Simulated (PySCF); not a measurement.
# U⁹¹⁺: ionisation energy

U⁹¹⁺ 1s1 (2S) → U⁹²⁺ (bare nucleus), as a difference of total energies. Computed with PySCF 2.14 in an uncontracted even-tempered set (16 s from 330 bohr⁻², ratio 2.2; 7 p from 500 bohr⁻², ratio 2.4; 4 d from 1500 bohr⁻², ratio 2.4; 3 f from 2300 bohr⁻², ratio 2.4; 3 g from 3400 bohr⁻², ratio 2.4), with the spin-free X2C one-electron Hamiltonian (Gaussian nucleus). The calculations carry no spin-orbit coupling.

| method | ionisation energy (eV) |
| --- | --- |
| UHF | 132088.2 |
| LDA | 131962.3 |
| PBE | 132116.5 |
| PBE0 | 132109.4 |
| r2SCAN | 132113.0 |
| TPSS | 132115.9 |

For one electron Hartree-Fock is exact for this Hamiltonian up to the basis; QED and nuclear recoil make up the gap, and the density functionals add self-interaction.

For comparison: 131816.2 ± 0.5 eV (theoretical estimate listed by NIST; NIST Atomic Spectra Database, ionization energies).
